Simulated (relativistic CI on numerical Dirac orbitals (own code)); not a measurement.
**Forbidden transitions in Th⁵⁸⁺**

Method of calculation: Dirac-Coulomb-Breit CI, orbitals from a KLI potential per configuration, model QED (radiative potential, 1s self-energy scaled to tabulated hydrogen-like ionisation energies), unscaled Slater integrals (own radial code, finite nucleus).

CI space (outside the closed core [Ar] 3d10): 4s2.4p2, 4s.4p3, 4s2.4p.4d, 4p4, 4s2.4d2, 4s2.4p.4f, 4s.4p2.4d, 4s2.4f2, 4s.4p2.4f, 4p2.4d2, 4s2.4d.4f, 4p3.4d, 4s.4p.4d2, 4p2.4f2, 4p3.4f, 4s.4p.4d.4f, 4s.4p.4f2, 4p2.4d.4f, 4s2.4d.5s, 4s2.4p.5s, 4s2.4f.5s, 4s2.4p.5p, 4p3.5s, 4s.4p.4d.5s, 4s2.4p.5d, 4s.4p2.5s, 4s.4p.4f.5s, 4p2.4d.5s, 4s2.4p.5f, 4s.4p2.5p, 4s2.4p.5g, 4p2.4f.5s, 4s.4p2.5d, 4s2.5s2, 4s.4p2.5f, 4s2.4p.6s. Levels of other configurations are missing.

| λ vac (nm) | Lower | Upper | Type | A (s⁻¹) | gf | Branching (%) |
| --- | --- | --- | --- | --- | --- | --- |
| 4.2357 | 4s2.4p2 3P_1 [2] | 4s2.4p2 1S_0 [11] | M1 | 2.10e+08 | 5.65e-05 | 42.4 |
| 4.3200 | 4s2.4p2 1D_2 [3] | 4s2.4p2 1S_0 [11] | E2 | 3.01e+07 | 8.41e-06 | 6.1 |
| 4.4229 | 4s2.4p2 3P_1 [2] | 4s2.4p2 3P_2 [8] | M1 | 9.53e+07 | 1.40e-04 | 20.6 |
| 4.4935 | 4s2.4p2 3P_0 [1] | 4s2.4p2 1D_2 [3] | E2 | 9.78e+06 | 1.48e-05 | 100.0 |
| 4.5149 | 4s2.4p2 1D_2 [3] | 4s2.4p2 3P_2 [8] | E2 | 1.75e+07 | 2.68e-05 | 3.8 |
| 4.5149 | 4s2.4p2 1D_2 [3] | 4s2.4p2 3P_2 [8] | M1 | 9.37e+07 | 1.43e-04 | 20.3 |
| 4.5885 | 4s2.4p2 3P_0 [1] | 4s2.4p2 3P_1 [2] | M1 | 1.20e+08 | 1.13e-04 | 100.0 |
| 4.6858 | 4s2.4p.4d 3P°_2 [9] | 4s2.4p.4d 3F°_4 [30] | E2 | 6.24e+06 | 1.85e-05 | 2.9 |
| 4.7069 | 4s2.4p.4d 3F°_3 [10] | 4s2.4p.4d 3F°_4 [30] | M1 | 9.24e+07 | 2.76e-04 | 43.4 |

Terms are leading LS components. Brackets give the number of a level in order of energy, since labels repeat. The list gives strong lines, with weight on those to low levels, among the lowest 400 of 1751 levels, so that lines to higher ones, which can be the strongest, are missing. Levels whose partners in the same complex of configurations lie outside the list can be far off, and so can their lines. Rates are taken at the computed energies, electric ones in the length gauge.

At this charge energies of transitions that change n are usually good to better than 1 %, and those within a shell (Δn = 0) to a few per cent.

LS names give the leading component of a level, which can be under half, so a name can repeat, a term be missing and a line seem to break the LS rules.

Timing: the run behind this needed 3.2 s of wall time on one thread (processor not recorded).
